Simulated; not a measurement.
Results of a calculation; reference values are marked as such.
Effect of the nuclear size on neutral darmstadtium, [Rn] 5f14 6d9 7s1. Level of theory: Dirac Kohn-Sham, LDA (Slater exchange, Perdew-Wang correlation), spin-unpolarised, spherical densities, finite nucleus; open shells are shared between the two j in proportion to 2j + 1; Fermi nuclear charge, rms radius 6.05 fm (a radial shooting solver on a logarithmic mesh with Libxc functionals). The rms radius is varied about that value; shifts are against it.

\begin{tabular}{lrrrrrrrrr}
rms radius (fm) & total energy shift (eV) & density at nucleus (e/bohr^3) & 1s1/2 shift (meV) & 2s1/2 shift (meV) & 6s1/2 shift (meV) & 6p1/2 shift (meV) & 7s1/2 shift (meV) & 6d5/2 shift (meV) & 7p1/2 (empty) shift (meV) \\ \hline
4.9749 & -733 & 3.452e+07 & -264000 & -54900 & -264 & -35.1 & -27.3 & 4.97 & -0.907 \\
5.683 & -253 & 3.069e+07 & -91100 & -18900 & -91.2 & -12.2 & -9.41 & 1.72 & -0.315 \\
6.0522 & 0 & 2.903e+07 & 0.000 & 0.000 & 0.000 & 0.000 & 0.000 & 0.000 & 0.000 \\
6.6574 & 419 & 2.668e+07 & 151000 & 31300 & 151 & 20.2 & 15.5 & -2.84 & 0.527 \\
7.4805 & 996 & 2.406e+07 & 359000 & 74300 & 358 & 48.2 & 36.8 & -6.76 & 1.26 \\
\end{tabular}

Slopes of the eigenvalues against <r^2> in GHz/fm^2, as finite differences over the two radii next to the reference (eigenvalue slopes, not the field-shift constants of lines): 1s1/2 4870000, 2s1/2 1010000, 6s1/2 4860, 6p1/2 651, 7s1/2 502, 6d5/2 -91.7, 7p1/2 (empty) 16.9.

Timing: 5 timed runs behind this needed 0.24 s of wall time each, on one thread (processor not recorded).
